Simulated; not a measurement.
All-electron atom: the hassium ion Hs10+ in [Xe] 4f14 5d10 5f12 6s1 6p6 6d1 (not the ground configuration). Method: scalar-relativistic Kohn-Sham, PBE, spin-unpolarised, spherical densities, finite nucleus; Fermi nuclear charge, rms radius 5.97 fm (estimated from 0.836 A^(1/3) + 0.57 fm); computed with a radial shooting solver on a logarithmic mesh with Libxc functionals.

Unscreened Slater integrals over Kohn-Sham orbitals (cm^-1).

integral    value
F0(6d,6d)  137790
F2(6d,6d)   75939
F4(6d,6d)   52521
F0(6d,6p)  149970
F2(6d,6p)   78864
G1(6d,6p)   91437
G3(6d,6p)   58833
F0(6d,5f)  165760
F2(6d,5f)   58138
F4(6d,5f)   31056
G1(6d,5f)   20577
G3(6d,5f)   19360
G5(6d,5f)   15946
F0(6d,6s)  157770
G2(6d,6s)   48705
F0(6p,6p)  168340
F2(6p,6p)   93196
F0(6p,5f)  194570
F2(6p,5f)   81819
G2(6p,5f)   39608
G4(6p,5f)   32034
F0(6p,6s)  181490
G1(6p,6s)  110540
F0(5f,5f)  261130
F2(5f,5f)  134070
F4(5f,5f)   89684
F6(5f,5f)   66754
F0(5f,6s)  221380
G3(5f,6s)   58964
F0(6s,6s)  200630

Derived for the open shells (J is the average intra-shell exchange parameter used in DFT+U). 5f: F4/F2 = 0.669, F6/F2 = 0.498, J = (286 F2 + 195 F4 + 250 F6)/6435 = 11270 cm^-1. 6d: Racah B = F2/49 - 5 F4/441 = 954.3 cm^-1, C = 35 F4/441 = 4168 cm^-1, C/B = 4.37, F4/F2 = 0.692, J = (F2 + F4)/14 = 9176 cm^-1.

Run time: the calculation behind this took 0.31 s (wall time) on one thread (processor not recorded).
